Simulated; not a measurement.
Calculated with an electronic-structure code (gas phase, PBE0-D4/def2-TZVP geometries, no zero-point term in ΔE). CCSD(T)/CBS adds triple-zeta CCSD(T) − MP2 to the extrapolated MP2 energy (def2 sets, frozen cores). DFT in def2-TZVPP. Each species was taken in one conformer, which may not be the lowest.

`CB[SiH](O)Cl` → `C[SiH2]B(O)Cl`  (isomerisation)

| species | PBE-D4 energy (Eh) |
| --- | --- |
| `CB[SiH](O)Cl` | -891.13055 |
| `C[SiH2]B(O)Cl` | -891.14825 |

Task: Work out ΔE.

Result: ΔE = (-891.14825) − (-891.13055) = -0.01770 Eh = -0.48 eV. CCSD(T)/CBS gives -0.35 eV.

Largest T1 diagnostic among the species: 0.013.

From PBE to PBE0 (25 % exact exchange), in def2-TZVPP and without D4, ΔE moves by +0.06 eV. In def2-TZVPP, CCSD(T) changes the Hartree–Fock value by −0.21 eV (the triples alone add −0.04 eV) and MP2 changes it by −0.18 eV.

Wall times of runs on species here: CCSD(T)/def2-TZVPP single point (2 runs), 2 to 3 min each. They ran on 4 threads of Arm Neoverse V1 or Arm Neoverse V2. Shared hosts; development build.
